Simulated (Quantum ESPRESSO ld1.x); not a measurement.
Input (ld1.x (Quantum ESPRESSO 7.5)):

```
 &input
    atom='At',
    iswitch=1,
    rel=2,
    dft='SLA-VWN',
    config='[Hg] 6p3',
    rel_dist='energy',
    verbosity='high',
    lsmall=.true.,
    prefix='ld1',
    max_out_wfc=37,
    file_charge='ld1.rho',
 /
```

Output (excerpt):

```
     Program LD1 v.7.5 starts

     --------------------------- All-electron run ----------------------------

     dirac relativistic calculation

     atomic number is 85.00
     dft =SLA-VWN   lsd =0 sic =0 latt =0  beta=0.20 tr2=1.0E-14
     Exchange-correlation= SLA-VWN
                           (   1   2   0   0   0   0   0)
     mesh =2131 r(mesh) =  99.22091 a.u. xmin = -8.00 dx = 0.00800
     1 Ry =  13.60569312 eV, c = 137.03599908

     n l j   nl                  e(Ry)          e(Ha)          e(eV)
     Spin orbit split results
     1 0 0.5 1S 1( 2.00)   -7034.066695571   -3517.033347785 -95703.3528666
     2 0 0.5 2S 1( 2.00)   -1275.184230429    -637.592115214 -17349.7653145
     2 1 0.5 2P 1( 2.00)   -1226.491894780    -613.245947390 -16687.2723382
     2 1 1.5 2P 1( 4.00)   -1035.538934020    -517.769467010 -14089.2249532
     3 0 0.5 3S 1( 2.00)    -312.068656607    -156.034328304  -4245.9103751
     3 1 0.5 3P 1( 2.00)    -290.009527507    -145.004763753  -3945.7806340
     3 1 1.5 3P 1( 4.00)    -246.969553235    -123.484776617  -3360.1919520
     4 0 0.5 4S 1( 2.00)     -74.461566830     -37.230783415  -1013.1012277
     4 1 0.5 4P 1( 2.00)     -64.793172128     -32.396586064   -881.5560164
     4 1 1.5 4P 1( 4.00)     -54.025267944     -27.012633972   -735.0512165
     3 2 1.5 3D 1( 4.00)    -211.016920943    -105.508460471  -2871.0314701
     3 2 2.5 3D 1( 6.00)    -201.962477039    -100.981238519  -2747.8394849
     5 0 0.5 5S 1( 2.00)     -15.020500656      -7.510250328   -204.3643225
     5 1 0.5 5P 1( 2.00)     -11.555809349      -5.777904675   -157.2247958
     5 1 1.5 5P 1( 4.00)      -9.342923990      -4.671461995   -127.1169567
     4 2 1.5 4D 1( 4.00)     -38.345626992     -19.172813496   -521.7188335
     4 2 2.5 4D 1( 6.00)     -36.338074944     -18.169037472   -494.4046964
     6 0 0.5 6S 1( 2.00)      -2.712995869      -1.356497934    -36.9121892
     5 2 1.5 5D 1( 4.00)      -4.422306276      -2.211153138    -60.1685421
     5 2 2.5 5D 1( 6.00)      -4.131481569      -2.065740785    -56.2116704
     4 3 2.5 4F 1( 6.00)     -15.881462186      -7.940731093   -216.0783009
     4 3 3.5 4F 1( 8.00)     -15.403784435      -7.701892218   -209.5791640
     6 1 0.5 6P 1( 2.00)      -1.888088346      -0.944044173    -25.6887506
     6 1 1.5 6P 1( 1.00)      -1.610368786      -0.805184393    -21.9101835
     Averaged results
     1 0     1S 1( 2.00)   -7034.066695571   -3517.033347785 -95703.3528666
     2 0     2S 1( 2.00)   -1275.184230429    -637.592115214 -17349.7653145
     2 1     2P 1( 6.00)   -1099.189920940    -549.594960470 -14955.2407482
     3 0     3S 1( 2.00)    -312.068656607    -156.034328304  -4245.9103751
     3 1     3P 1( 6.00)    -261.316211325    -130.658105663  -3555.3881794
     4 0     4S 1( 2.00)     -74.461566830     -37.230783415  -1013.1012277
     4 1     4P 1( 6.00)     -57.614569338     -28.807284669   -783.8861498
     3 2     3D 1(10.00)    -205.584254600    -102.792127300  -2797.1162790
     5 0     5S 1( 2.00)     -15.020500656      -7.510250328   -204.3643225
     5 1     5P 1( 6.00)     -10.080552443      -5.040276222   -137.1529031
     4 2     4D 1(10.00)     -37.141095763     -18.570547882   -505.3303512
     6 0     6S 1( 2.00)      -2.712995869      -1.356497934    -36.9121892
     5 2     5D 1(10.00)      -4.247811452      -2.123905726    -57.7944191
     4 3     4F 1(14.00)     -15.608503471      -7.804251736   -212.3645083
     6 1     6P 1( 3.00)      -1.702941973      -0.851470986    -23.1697059

     final scf error:  6.4E-15 reached in  27 iterations

     Etot =  -45829.306860 Ry,  -22914.653430 Ha, -623539.485181 eV

     Ekin =   54117.145684 Ry,   27058.572842 Ha,  736301.276868 eV
     Encl = -116544.123558 Ry,  -58272.061779 Ha,-1585663.580417 eV
     Eh   =   17403.700693 Ry,    8701.850346 Ha,  236789.410827 eV
     Exc  =    -806.029679 Ry,    -403.014839 Ha,  -10966.592459 eV

     normalization and overlap integrals

     s(1S/1S) =  1.000000  <r> =   0.0153  <r2> =    0.0003  r(max) =   0.0093
     LC norm =  0.89383796 + SC norm =  0.10616204 =  1.00000000
     s(2S/2S) =  1.000000  <r> =   0.0636  <r2> =    0.0049  r(max) =   0.0542
     LC norm =  0.97536155 + SC norm =  0.02463845 =  1.00000000
     s(2P/2P) =  1.000000  <r> =   0.0520  <r2> =    0.0034  r(max) =   0.0400
     LC norm =  0.97525600 + SC norm =  0.02474400 =  1.00000000
     s(2P/2P) =  1.000000  <r> =   0.0613  <r2> =    0.0046  r(max) =   0.0477
     LC norm =  0.97847551 + SC norm =  0.02152449 =  1.00000000
     s(3S/3S) =  1.000000  <r> =   0.1654  <r2> =    0.0314  r(max) =   0.1534
     LC norm =  0.99166043 + SC norm =  0.00833957 =  1.00000000
     s(3P/3P) =  1.000000  <r> =   0.1560  <r2> =    0.0285  r(max) =   0.1428
     LC norm =  0.99170816 + SC norm =  0.00829184 =  1.00000000
     s(3P/3P) =  1.000000  <r> =   0.1729  <r2> =    0.0347  r(max) =   0.1584
     LC norm =  0.99265091 + SC norm =  0.00734909 =  1.00000000
     s(4S/4S) =  1.000000  <r> =   0.3633  <r2> =    0.1491  r(max) =   0.3442
     LC norm =  0.99707551 + SC norm =  0.00292449 =  1.00000000
     s(4P/4P) =  1.000000  <r> =   0.3634  <r2> =    0.1504  r(max) =   0.3414
     LC norm =  0.99717222 + SC norm =  0.00282778 =  1.00000000
     s(4P/4P) =  1.000000  <r> =   0.3986  <r2> =    0.1806  r(max) =   0.3728
     LC norm =  0.99754019 + SC norm =  0.00245981 =  1.00000000
     s(3D/3D) =  1.000000  <r> =   0.1498  <r2> =    0.0263  r(max) =   0.1236
     LC norm =  0.99275628 + SC norm =  0.00724372 =  1.00000000
     s(3D/3D) =  1.000000  <r> =   0.1549  <r2> =    0.0280  r(max) =   0.1276
     LC norm =  0.99300282 + SC norm =  0.00699718 =  1.00000000
     s(5S/5S) =  1.000000  <r> =   0.7885  <r2> =    0.6963  r(max) =   0.7359
     LC norm =  0.99915816 + SC norm =  0.00084184 =  1.00000000
     s(5P/5P) =  1.000000  <r> =   0.8337  <r2> =    0.7826  r(max) =   0.7659
     LC norm =  0.99924752 + SC norm =  0.00075248 =  1.00000000
     s(5P/5P) =  1.000000  <r> =   0.9202  <r2> =    0.9534  r(max) =   0.8431
     LC norm =  0.99936671 + SC norm =  0.00063329 =  1.00000000
     s(4D/4D) =  1.000000  <r> =   0.4002  <r2> =    0.1849  r(max) =   0.3640
     LC norm =  0.99774175 + SC norm =  0.00225825 =  1.00000000
     s(4D/4D) =  1.000000  <r> =   0.4113  <r2> =    0.1950  r(max) =   0.3728
     LC norm =  0.99783427 + SC norm =  0.00216573 =  1.00000000
     s(6S/6S) =  1.000000  <r> =   1.8907  <r2> =    4.0020  r(max) =   1.6910
     LC norm =  0.99983733 + SC norm =  0.00016267 =  1.00000000
     s(5D/5D) =  1.000000  <r> =   1.0999  <r2> =    1.3873  r(max) =   0.9506
     LC norm =  0.99955536 + SC norm =  0.00044464 =  1.00000000
     s(5D/5D) =  1.000000  <r> =   1.1365  <r2> =    1.4822  r(max) =   0.9815
     LC norm =  0.99958160 + SC norm =  0.00041840 =  1.00000000
     s(4F/4F) =  1.000000  <r> =   0.4150  <r2> =    0.2045  r(max) =   0.3254
     LC norm =  0.99818614 + SC norm =  0.00181386 =  1.00000000
     s(4F/4F) =  1.000000  <r> =   0.4209  <r2> =    0.2102  r(max) =   0.3307
     LC norm =  0.99822360 + SC norm =  0.00177640 =  1.00000000
     s(6P/6P) =  1.000000  <r> =   2.1863  <r2> =    5.3788  r(max) =   1.9220
     LC norm =  0.99988018 + SC norm =  0.00011982 =  1.00000000
     s(6P/6P) =  1.000000  <r> =   2.4362  <r2> =    6.6678  r(max) =   2.1497
     LC norm =  0.99990327 + SC norm =  0.00009673 =  1.00000000

     LC charge = 82.39005791 + SC charge =  0.60994209 = 83.00000000

     ------------------------ End of All-electron run ------------------------
```

Run on one thread of a shared host, so times are rough (Intel(R) Xeon(R) Processor @ 2.60GHz): 0.61 s of CPU time, 1.9 s wall, 27 iterations on 2131 mesh points.
